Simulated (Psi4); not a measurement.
CH$_{8}$BP (SMILES BC.P), singlet, at a GFN2-xTB geometry; Psi4 with CCSD(T)/def2-SVP.

The Psi4 input:
```
memory 2 GB

molecule mol {
0 1
  B     0.335622    0.762235    0.624887
  H     0.320242    0.514529    1.792815
  H     1.344298    1.301727    0.282581
  C    -1.030640    1.447810    0.055806
  H    -1.167372    2.439839    0.480180
  H    -1.924245    0.873642    0.305939
  H    -1.019339    1.569249   -1.028578
  P     0.389087   -0.963774   -0.238529
  H     0.389795   -1.015851   -1.622699
  H    -0.673449   -1.833173   -0.054672
  H     1.399502   -1.891381   -0.036897
}

set basis def2-svp
set reference rhf
set freeze_core true

energy('ccsd(t)')
print_variables()
```

Task: Predict the main parts of the log of this Psi4 run.

Result: 
```
   => Loading Basis Set <=

    Name: DEF2-SVP
    Role: ORBITAL
    Keyword: BASIS

         ---------------------------------------------------------
                                   SCF
               by Justin Turney, Rob Parrish, Andy Simmonett
                          and Daniel G. A. Smith
                              RHF Reference
         ---------------------------------------------------------

  ==> Geometry <==

    Molecular point group: c1
    Full point group: C1

    Geometry (in Angstrom), charge = 0, multiplicity = 1:

       Center              X                  Y                   Z               Mass
    ------------   -----------------  -----------------  -----------------  -----------------
         B            0.302778554857     0.796280917256     0.620362898281    11.009305360000
         H            0.287398554857     0.548574917256     1.788290898281     1.007825032230
         H            1.311454554857     1.335772917256     0.278056898281     1.007825032230
         C           -1.063483445143     1.481855917256     0.051281898281    12.000000000000
         H           -1.200215445143     2.473884917256     0.475655898281     1.007825032230
         H           -1.957088445143     0.907687917256     0.301414898281     1.007825032230
         H           -1.052182445143     1.603294917256    -1.033102101719     1.007825032230
         P            0.356243554857    -0.929728082744    -0.243053101719    30.973761998420
         H            0.356951554857    -0.981805082744    -1.627223101719     1.007825032230
         H           -0.706292445143    -1.799127082744    -0.059196101719     1.007825032230
         H            1.366658554857    -1.857335082744    -0.041421101719     1.007825032230

  Running in c1 symmetry.

  Rotational constants: A =      0.70471  B =      0.16207  C =      0.14463 [cm^-1]
  Rotational constants: A =  21126.71075  B =   4858.85762  C =   4335.97639 [MHz]
  Nuclear repulsion =  108.065176083085930

  Charge       = 0
  Multiplicity = 1
  Electrons    = 34
  Nalpha       = 17
  Nbeta        = 17

  ==> Algorithm <==

  SCF Algorithm Type is PK.
  DIIS enabled.
  MOM disabled.
  Fractional occupation disabled.
  Guess Type is SAD.
  Energy threshold   = 1.00e-08
  Density threshold  = 1.00e-08
  Integral threshold = 1.00e-12

  ==> Primary Basis <==

  Basis Set: DEF2-SVP
    Blend: DEF2-SVP
    Number of shells: 44
    Number of basis functions: 86
    Number of Cartesian functions: 89
    Spherical Harmonics?: true
    Max angular momentum: 2

  ==> Integral Setup <==

  Using in-core PK algorithm.
   Calculation information:
      Number of atoms:                  11
      Number of AO shells:              44
      Number of primitives:             82
      Number of atomic orbitals:        89
      Number of basis functions:        86

      Integral cutoff                 1.00e-12
      Number of threads:                 1

  Performing in-core PK
  Using 13998822 doubles for integral storage.
  We computed 470847 shell quartets total.
  Whereas there are 490545 unique shell quartets.

  ==> DiskJK: Disk-Based J/K Matrices <==

    J tasked:                  Yes
    K tasked:                  Yes
    wK tasked:                  No
    Schwarz Cutoff:          1E-12

  Minimum eigenvalue in the overlap matrix is 2.2402853270E-03.
  Reciprocal condition number of the overlap matrix is 3.7924251747E-04.
    Using symmetric orthogonalization.

  ==> Pre-Iterations <==

  SCF Guess: Superposition of Atomic Densities via on-the-fly atomic UHF (no occupation information).

   -------------------------
    Irrep   Nso     Nmo
   -------------------------
     A         86      86
   -------------------------
    Total      86      86
   -------------------------

  ==> Iterations <==

                        Total Energy        Delta E     RMS |[F,P]|

   @RHF iter SAD:  -407.28652637637015   -4.07287e+02   0.00000e+00
[...]
  @RHF Final Energy:  -407.76139009142412
    Total Energy =                       -407.7613900914241185
[...]
     3        -0.447919040032465    5.142e-03    0.008707    0.020420    0.020420    0.149841
     4        -0.447948766905579    1.651e-03    0.008904    0.021001    0.021001    0.150066
     5        -0.447954411093298    4.841e-04    0.008965    0.021244    0.021244    0.150084
     6        -0.447952277863747    1.514e-04    0.008988    0.021334    0.021334    0.150079
     7        -0.447951941353355    4.318e-05    0.008992    0.021353    0.021353    0.150079
     8        -0.447952189951795    1.602e-05    0.008994    0.021362    0.021362    0.150080
     9        -0.447952007982535    4.900e-06    0.008994    0.021364    0.021364    0.150080
    10        -0.447951940247140    1.575e-06    0.008994    0.021364    0.021364    0.150080
    11        -0.447951963773932    4.797e-07    0.008994    0.021364    0.021364    0.150080
    12        -0.447951969225314    1.397e-07    0.008994    0.021364    0.021364    0.150080
    13        -0.447951973743393    4.544e-08    0.008994    0.021364    0.021364    0.150080

    Iterations converged.

    Largest TIA Amplitudes:
              4   1        -0.0140933905
              3   2        -0.0139433777
              8   1         0.0096059158
              9   2        -0.0095409051
              7   9         0.0063309309
              5  29         0.0059228944
              7  33        -0.0058326517
              9   8         0.0058005697
              6   8         0.0057288682
              8   7        -0.0056351965

    Largest TIjAb Amplitudes:
      3   3   2   2        -0.0363525700
      4   4   1   1        -0.0340621067
      8   8  15  15        -0.0241622678
      9   9   8   8        -0.0223205907
      6   6  28  28        -0.0218502628
      6   6   4   4        -0.0217963732
      5   5   6   6        -0.0207267523
      7   7   2   2        -0.0207223637
      4   4  10  10        -0.0203458113
      7   7  12  12        -0.0196433614

    SCF energy       (wfn)                    = -407.761390091424119
    Reference energy (file100)                = -407.761390091424516

    Opposite-spin MP2 correlation energy      =   -0.314955847997808
    Same-spin MP2 correlation energy          =   -0.075931324907588
    Singles MP2 correlation energy            =   -0.000000000000000
    MP2 correlation energy                    =   -0.390887172905397
      * MP2 total energy                      = -408.152277264329939

    Opposite-spin CCSD correlation energy     =   -0.373016164558092
    Same-spin CCSD correlation energy         =   -0.074935809185301
    Singles CCSD correlation energy           =    0.000000000000000
    CCSD correlation energy                   =   -0.447951973743393
      * CCSD total energy                     = -408.209342065167903

            **************************
            *                        *
            *        CCTRIPLES       *
            *                        *
            **************************

    Wave function   =    CCSD_T
    Reference wfn   =      RHF

    Nuclear Rep. energy (wfn)                =  108.065176083085930
    SCF energy          (wfn)                = -407.761390091424119
    Reference energy    (file100)            = -407.761390091424516
    CCSD energy         (file100)            =   -0.447951973743393
    Total CCSD energy   (file100)            = -408.209342065167903

    Number of ijk index combinations:              220
    Approx. words needed per explicit thread:         1314036
    Number of threads for explicit ijk threading:    1

    MKL num_threads set to 1 for explicit threading.

    (T) energy                                =   -0.012257180693270
      * CCSD(T) total energy                  = -408.221599245861171

  Variable Map:
  ----------------------------------------------------------------------------
[...]
  Array Variable Map:
  ----------------------------------------------------------------------------
[...]
[...]
```
